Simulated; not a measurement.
PBE exchange is replaced step by step with exact exchange (0 % is PBE, 25 % PBE0; no dispersion term), basis def2-SVP. System: Cu(C2H4)2 (C4H8Cu). Charge 0, multiplicity 2. Geometry: B3LYP-D4/def2-SVP, each spin state at its own.

The relaxed quartet has other bonds than the doublet, so its gap is one between isomers.

Geometry of the doublet:

| atom | x (Å) | y (Å) | z (Å) |
| --- | --- | --- | --- |
| Cu1 | 0.000 | 0.001 | 0.000 |
| C2 | -1.617 | -1.222 | -0.275 |
| C3 | -2.034 | 0.124 | -0.178 |
| H4 | -1.531 | -1.711 | -1.251 |
| H5 | -1.704 | -1.896 | 0.584 |
| H6 | -2.451 | 0.513 | 0.757 |
| H7 | -2.278 | 0.698 | -1.078 |
| C8 | 1.617 | 1.222 | 0.275 |
| C9 | 2.034 | -0.124 | 0.178 |
| H10 | 1.705 | 1.896 | -0.584 |
| H11 | 1.533 | 1.711 | 1.251 |
| H12 | 2.277 | -0.699 | 1.078 |
| H13 | 2.450 | -0.514 | -0.757 |

HOMO and LUMO are taken over both spins.

| exact exchange (%) | HOMO (eV) | LUMO (eV) | gap (eV) | ⟨S²⟩ | quartet − doublet (kJ/mol) |
| --- | --- | --- | --- | --- | --- |
| 10 | -3.48 | -2.13 | 1.35 | 0.755 | 355.3 |
| 15 | -3.63 | -1.93 | 1.70 | 0.757 | 353.8 |
| 40 | -4.41 | -0.93 | 3.48 | 0.769 | 342.6 |

Run times: 6 timed runs behind this (inputs of 13 atoms) needed 3.2 to 4.6 s of wall time each (median 3.6 s), on 4 threads of Arm Neoverse V1. Launch command: `dft run in.yaml --threads 4 --pin off --events-out ev --progress --plain --max-ram 8704MiB`. The hosts were shared, and the program was a development build.
